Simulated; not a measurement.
Basis sets compared for (LiMe)3 ring (C3H9Li3). The state is a singlet with charge 0. Geometry PBE-D4/def2-SVP. The program on 4 threads of Arm Neoverse V1 on a shared host; times are rough, and most runs start from earlier orbitals.

```xyz
15

Li   -0.365   -0.577   -1.367
C    -1.534   -1.778   -0.168
Li   -0.637   -0.567    1.251
C     0.527    0.899    2.100
Li    0.994    1.142    0.096
C     1.001    0.880   -1.935
H    -1.274   -2.535   -0.953
H    -1.626   -2.430    0.739
H    -2.593   -1.501   -0.398
H    -0.372    1.061    2.750
H     0.993    1.919    2.114
H     1.222    0.295    2.737
H     0.710    1.935   -2.173
H     2.121    0.904   -1.881
H     0.833    0.355   -2.910
```

B3LYP takes the VWN-RPA correlation.

Binding counts from free atoms (Li doublet, C triplet, H doublet) in the same basis, without a counterpoise term.

| level | functions | energy (Eh) | HOMO (eV) | LUMO (eV) | binding per atom (eV) | wall time |
| --- | --- | --- | --- | --- | --- | --- |
| HF/6-31G | 72 | -141.1343 | -9.14 | 1.47 | 2.40 | 0.3 s |
| HF/def2-TZVP | 189 | -141.2316 | -9.26 | 1.25 | 2.46 | 0.8 s |
| PBE-D4/def2-SVP | 114 | -141.9595 | -4.81 | -0.81 | 3.37 | 1.1 s |
| PBE-D4/def2-TZVP | 189 | -142.1122 | -5.01 | -0.90 | 3.34 | 1.6 s |
| r2SCAN-D4/def2-TZVP | 189 | -142.2625 | -5.24 | -0.33 | 3.31 | 3.1 s |
| B3LYP-D4/6-31G | 72 | -142.3229 | -5.79 | -0.41 | 3.30 | 1.1 s |
| B3LYP-D4/def2-TZVP | 189 | -142.4104 | -6.06 | -0.57 | 3.33 | 2.2 s |
| PBE0-D4/def2-SVP | 114 | -142.0009 | -6.11 | -0.30 | 3.33 | 1.4 s |
| PBE0-D4/def2-TZVP (with forces) | 189 | -142.1476 | -6.27 | -0.33 | 3.30 | 2.9 s |

(1) Estimate the rows for PBE-D4/def2-TZVPD, r2SCAN-D4/def2-TZVPD, PBE0-D4/def2-TZVPD.

Answers

(1) 
| level | functions | energy (Eh) | HOMO (eV) | LUMO (eV) | binding per atom (eV) | wall time |
| --- | --- | --- | --- | --- | --- | --- |
| PBE-D4/def2-TZVPD | 243 | -142.1142 | -5.02 | -0.98 | 3.34 | 2.7 s |
| r2SCAN-D4/def2-TZVPD | 243 | -142.2646 | -5.22 | -0.38 | 3.32 | 4.7 s |
| PBE0-D4/def2-TZVPD | 243 | -142.1497 | -6.25 | -0.43 | 3.31 | 3 s |
